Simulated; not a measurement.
Species: Tl4+. Configuration: [Xe] 4f14 5d9.

Method: Dirac Kohn-Sham, PBE, spin-unpolarised, spherical densities, finite nucleus; open shells fill j = l - 1/2 first; Fermi nuclear charge, rms radius 5.4759 fm; computed with a radial shooting solver on a logarithmic mesh with Libxc functionals.

Energy parts (eV):
| part | energy |
|---|---|
| total | -551836.30 |
| kinetic | 638884.19 |
| electron-nucleus | -1390401.03 |
| Hartree | 210032.71 |
| exchange-correlation | -10352.18 |

Orbitals (lengths in bohr, moments of r in powers of bohr; <r^-3> diverges for s and p1/2; r(max) is where P^2 peaks):
[
 {"orbital": "1s1/2", "occ.": "2", "eigenvalue (eV)": "-85479.40", "r(max)": "0.01003", "<r^-3>": "-", "small-component weight": "9.51e-02"},
 {"orbital": "2s1/2", "occ.": "2", "eigenvalue (eV)": "-15245.87", "r(max)": "0.05837", "<r^-3>": "-", "small-component weight": "2.19e-02"},
 {"orbital": "2p1/2", "occ.": "2", "eigenvalue (eV)": "-14641.91", "r(max)": "0.04279", "<r^-3>": "-", "small-component weight": "2.20e-02"},
 {"orbital": "2p3/2", "occ.": "4", "eigenvalue (eV)": "-12576.48", "r(max)": "0.05039", "<r^-3>": "22400", "small-component weight": "1.94e-02"},
 {"orbital": "3s1/2", "occ.": "2", "eigenvalue (eV)": "-3673.971", "r(max)": "0.1642", "<r^-3>": "-", "small-component weight": "7.35e-03"},
 {"orbital": "3p1/2", "occ.": "2", "eigenvalue (eV)": "-3400.348", "r(max)": "0.1530", "<r^-3>": "-", "small-component weight": "7.30e-03"},
 {"orbital": "3p3/2", "occ.": "4", "eigenvalue (eV)": "-2941.171", "r(max)": "0.1684", "<r^-3>": "5262", "small-component weight": "6.55e-03"},
 {"orbital": "3d3/2", "occ.": "4", "eigenvalue (eV)": "-2487.695", "r(max)": "0.1309", "<r^-3>": "921.9", "small-component weight": "6.44e-03"},
 {"orbital": "3d5/2", "occ.": "6", "eigenvalue (eV)": "-2389.622", "r(max)": "0.1351", "<r^-3>": "756.6", "small-component weight": "6.24e-03"},
 {"orbital": "4s1/2", "occ.": "2", "eigenvalue (eV)": "-855.8581", "r(max)": "0.3695", "<r^-3>": "-", "small-component weight": "2.52e-03"},
 {"orbital": "4p1/2", "occ.": "2", "eigenvalue (eV)": "-737.7223", "r(max)": "0.3672", "<r^-3>": "-", "small-component weight": "2.42e-03"},
 {"orbital": "4p3/2", "occ.": "4", "eigenvalue (eV)": "-626.0780", "r(max)": "0.3985", "<r^-3>": "1284", "small-component weight": "2.13e-03"},
 {"orbital": "4d3/2", "occ.": "4", "eigenvalue (eV)": "-432.8087", "r(max)": "0.3903", "<r^-3>": "203.4", "small-component weight": "1.93e-03"},
 {"orbital": "4d5/2", "occ.": "6", "eigenvalue (eV)": "-411.9732", "r(max)": "0.3998", "<r^-3>": "163.1", "small-component weight": "1.86e-03"},
 {"orbital": "5s1/2", "occ.": "2", "eigenvalue (eV)": "-176.3667", "r(max)": "0.8086", "<r^-3>": "-", "small-component weight": "6.64e-04"},
 {"orbital": "4f5/2", "occ.": "6", "eigenvalue (eV)": "-162.5003", "r(max)": "0.3558", "<r^-3>": "35.26", "small-component weight": "1.49e-03"},
 {"orbital": "4f7/2", "occ.": "8", "eigenvalue (eV)": "-157.8969", "r(max)": "0.3603", "<r^-3>": "33.44", "small-component weight": "1.46e-03"},
 {"orbital": "5p1/2", "occ.": "2", "eigenvalue (eV)": "-136.5522", "r(max)": "0.8495", "<r^-3>": "-", "small-component weight": "5.80e-04"},
 {"orbital": "5p3/2", "occ.": "4", "eigenvalue (eV)": "-116.0868", "r(max)": "0.9266", "<r^-3>": "232.1", "small-component weight": "4.92e-04"},
 {"orbital": "5d3/2", "occ.": "4", "eigenvalue (eV)": "-60.8251", "r(max)": "1.082", "<r^-3>": "24.63", "small-component weight": "3.18e-04"},
 {"orbital": "5d5/2", "occ.": "5", "eigenvalue (eV)": "-58.3617", "r(max)": "1.113", "<r^-3>": "19.35", "small-component weight": "3.00e-04"}
]

The highest occupied level is 5d5/2 at -58.362 eV. For comparison, the ionisation energy in NIST's Atomic Spectra Database is 62.6 eV (measured). In exact Kohn-Sham theory the highest level is minus the ionisation energy, but local and semilocal functionals leave it too shallow, through self-interaction and a potential that decays too fast; potentials with the right tail come closer.

Beside tabulated values, note that spin-unpolarised runs miss the spin-polarisation part of the exchange energy of open shells.

Run time: the calculation behind this took 0.16 s of wall time on one thread (processor not recorded).
